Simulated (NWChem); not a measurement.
|  | SMILES | formula | geometry optimised at |
|---|---|---|---|
| A | C=CO[SiH2]Cl | C2H5ClOSi | PBE-D3(BJ)/def2-SVP |
| B | CO[SiH] | CH4OSi, singlet | PBE0/def2-SVP |
| C | F[B](F)[GeH3] | BGeH3F2 | PBE0/def2-SVP |
| D | [O]=[W]([Cl])([Cl])=[S] | WSOCl2 | PBE0/def2-SVP |

Question: Rank by dipole moment, lowest first, as NWChem gives it at PBE/def2-SVP; def2 core potentials past Kr. Flexible species stand in one conformer each, which need not be the lowest.

Answer: C (0.47 D), A (0.79 D), D (1.37 D), B (1.75 D)
